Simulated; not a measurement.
Values are calculated unless marked as measured or tabulated.
All-electron atom: Np XXIV in [Xe] 4f14 5d2 (the NIST ground configuration). Code: a radial shooting solver on a logarithmic mesh with Libxc functionals. Model: scalar-relativistic Kohn-Sham, r2SCAN, spin-polarised, spherical densities, finite nucleus; open shells are filled with parallel spins first (spin-orbit coupling, left out, can overturn this in heavy ions); meta-GGA in the generalised Kohn-Sham scheme; Fermi nuclear charge, rms radius 5.7436 fm.

Normalised radial functions P(r) = r R(r), r in bohr:

| r | 5p up |
|---|---|
| 0.001875 | 0.0166 |
| 0.002148 | 0.0205 |
| 0.002461 | 0.0254 |
| 0.002842 | 0.0318 |
| 0.003256 | 0.0392 |
| 0.003731 | 0.0483 |
| 0.004309 | 0.0601 |
| 0.004936 | 0.0737 |
| 0.005656 | 0.0900 |
| 0.006479 | 0.1094 |
| 0.007483 | 0.1337 |
| 0.008573 | 0.1607 |
| 0.009822 | 0.1915 |
| 0.01134 | 0.2284 |
| 0.013 | 0.2668 |
| 0.01489 | 0.3074 |
| 0.0172 | 0.3510 |
| 0.0197 | 0.3898 |
| 0.02257 | 0.4223 |
| 0.02586 | 0.4436 |
| 0.02986 | 0.4471 |
| 0.03421 | 0.4252 |
| 0.0392 | 0.3722 |
| 0.04527 | 0.2766 |
| 0.05186 | 0.1476 |
| 0.05942 | -0.0143 |
| 0.06862 | -0.2079 |
| 0.07862 | -0.3884 |
| 0.09007 | -0.5357 |
| 0.1032 | -0.6143 |
| 0.1192 | -0.5867 |
| 0.1365 | -0.4359 |
| 0.1564 | -0.1699 |
| 0.1807 | 0.1943 |
| 0.207 | 0.5417 |
| 0.2371 | 0.8000 |
| 0.2739 | 0.8812 |
| 0.3138 | 0.7231 |
| 0.3595 | 0.3449 |
| 0.4118 | -0.1814 |
| 0.4756 | -0.7691 |
| 0.5449 | -1.2170 |
| 0.6243 | -1.4568 |
| 0.721 | -1.4458 |
| 0.826 | -1.2256 |
| 0.9464 | -0.8957 |
| 1.093 | -0.5434 |
| 1.252 | -0.2855 |
| 1.435 | -0.1249 |
| 1.644 | -0.0446 |
| 1.898 | -0.0117 |
| 2.175 | -0.0025 |
| 2.491 | -0.0004 |
| 2.877 | 0.0000 |
| 3.297 | 0.0000 |

5p up: eigenvalue -707.61 eV, 3 radial nodes at r = 0.0588, 0.168, 0.394 bohr, <r> = 0.686 bohr, 90 % of the charge inside 0.961 bohr.

Time and hardware: the run behind this took 0.27 s of wall time on one thread (processor not recorded).
